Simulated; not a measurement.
The input (input.yaml):

```yaml
crystal:
  periodic: [false, false, false]
  atoms:
    - { symbol: In, position_ang: [-0.3463, -0.9418, -1.7167] }
    - { symbol: H, position_ang: [-0.3878, -0.1557, 0.4275] }
    - { symbol: O, position_ang: [0.0569, 1.2248, -0.5815] }
    - { symbol: O, position_ang: [-1.3149, -0.5298, 0.5978] }
    - { symbol: H, position_ang: [0.4333, 0.246, 0.0308] }
    - { symbol: O, position_ang: [1.2138, -0.7633, 0.1421] }
    - { symbol: H, position_ang: [0.8416, 1.7563, -0.723] }
    - { symbol: H, position_ang: [-1.8712, 0.2295, 0.7883] }
    - { symbol: H, position_ang: [1.3746, -1.0661, 1.0348] }
basis:
  gaussian: { orbitals: def2-SVP }
hamiltonian:
  xc: r2scan
relax:
  f_tol: 0.15
  max_steps: 25
  restrain:
    - { distance: [0, 5], at: 2.08, k: 30.0 }
    - { distance: [4, 1], at: 0.62, k: 30.0 }
    - { distance: [0, 1], at: 3.03, k: 30.0 }
    - { distance: [4, 5], at: 2.27, k: 30.0 }
output:
  orbitals: {}
```

Launched with:

```bash
$ dft run input.yaml --threads 2 --pin off --max-ram 3072MiB --backend cpu --events-out ev --progress --plain --runs-dir out
```

Hardware: 2 threads of Arm Neoverse V1 (shared host).

Q: Roughly how long does this run take, and how much memory?

A: 41 s, with a peak of 0.15 GiB, for 13 ionic steps.
